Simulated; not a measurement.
1,2-elimination

Start structure (CH6FNSn, closed shell), relaxed at PBE0-D4/def2-TZVP:

```xyz
10
angstrom
Sn -0.9183 -0.5392 -1.1054
F 0.4881 -0.9317 -2.3775
N -0.1201 -0.3383 0.7139
C 0.7850 0.7532 1.0262
H 0.1693 -1.2057 1.1421
H -1.9293 -1.9022 -1.1451
H -1.5248 0.9637 -1.6117
H 0.8357 0.9066 2.1090
H 0.4069 1.6833 0.5930
H 1.8075 0.6102 0.6552
```

The step: CH₆FNSn ([CH3][NH][SnH2][F]) → CH₅NSn ([CH3][N][SnH2]) + HF; bonds formed: F2–H5; bonds broken: Sn1–F2, N3–H5. Computed with an electronic-structure code (basis: def2-TZVPP and def2-QZVPP); correlated methods freeze the cores. Filled d shells of the heavier atoms are correlated. Core potentials replace the inner electrons of the atoms past krypton. The def2 sets are not built for correlating such inner shells, so the correlated values are less sure here. Extrapolation: Hartree–Fock as exp(−7.88 √X), correlation as X^−2.97. Energies below are by CCSD(T) at an estimated basis limit (MP2 extrapolated from triple and quadruple zeta, plus CCSD(T) − MP2 in triple zeta).

(1) What are the electronic barrier and the energy of the step, from the start structure to the end structure? (To be estimated.)

T1 diagnostic: at most 0.023. The restricted Hartree–Fock reference is unstable towards an unrestricted one at one or more of these structures.

## Answers

(1) Computed: Barrier 2.676 eV; step energy 2.388 eV (uphill); reverse barrier, their difference, 0.288 eV. Barrier and step energy count from the start structure, the reverse barrier from the end structure.

The saddle point: One imaginary mode of 521i cm⁻¹.
```csv
pair,start (Å),saddle (Å),end (Å)
F2–H5,3.54,1.11,0.98
Sn1–F2,1.94,2.58,3.58
N3–H5,1.01,1.33,1.56
```

Zero-point energy (harmonic, PBE0-D4): ZPE is 1.892 eV at the start and 1.721 eV at the saddle, so the barrier goes from 2.676 to 2.505 eV.

Labels in which every atom is bracketed show which atoms are joined, not bond orders.

For scale, one of the runs: CCSD(T)/def2-TZVPP, 227 basis functions, launched by `dft run in.yaml --threads 4 --pin off --events-out ev --progress --plain --max-ram 9574MiB`. The run took 2.8 min on 4 CPU threads of an Arm Neoverse V2 (shared host), with 4.4 GiB of host memory at its peak.
